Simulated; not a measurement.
Geometry (Å), basis def2-TZVP:
```xyz
5

F      1.38853     1.07824     0.16064
C      0.64654    -0.03594     0.05690
C     -0.66036     0.02164    -0.05861
F     -1.51423    -0.96206    -0.16807
H      1.21424    -0.95985     0.07716
```

Output of a run of the program:

```
Functional definition: PBE0
integrals: 0.03 GiB planned
716 factors; their error is unknown
mean field: 0.46 GiB planned
mean field evaluation 1: about -7513.6686 eV, gradient 2.2e1 eV
mean field evaluation 2: about -7513.7179 eV, gradient 2.2e1 eV
mean field evaluation 4: about -7515.7275 eV, gradient 1.4e0 eV
mean field evaluation 8: about -7515.7404 eV, gradient 1.6e-1 eV
mean field evaluation 16: about -7515.7670 eV, gradient 2.9e-4 eV
mean field -7515.76702113 eV, -276.1993436567 hartree, gradient 2.2e-5 eV, S^2 0.766360; 0 other end points of the search recorded, 0 dependent functions left out
reference -7515.76704081 eV, -276.1993443799 hartree; 16, 15 occupied and 114, 115 virtual orbitals, 716 factors
Total energy: -7515.76704081 eV, -276.1993443799 hartree
```

**Question.** Write an input that produces this run.

**Answer.** Several could match; the one computed here: 
Input:
```yaml
crystal:
  periodic: [false, false, false]
  atoms:
    - {symbol: F, position_ang: [1.38852708, 1.07823850, 0.16063727]}
    - {symbol: C, position_ang: [0.64654458, -0.03593741, 0.05689509]}
    - {symbol: C, position_ang: [-0.66035754, 0.02163958, -0.05861195]}
    - {symbol: F, position_ang: [-1.51423375, -0.96205630, -0.16806563]}
    - {symbol: H, position_ang: [1.21423778, -0.95985283, 0.07715640]}
basis:
  gaussian:
    orbitals: def2-TZVP
hamiltonian:
  xc: {name: PBE0}
magnetization: {spin_polarized: true, initial_magnetization: 1}
```
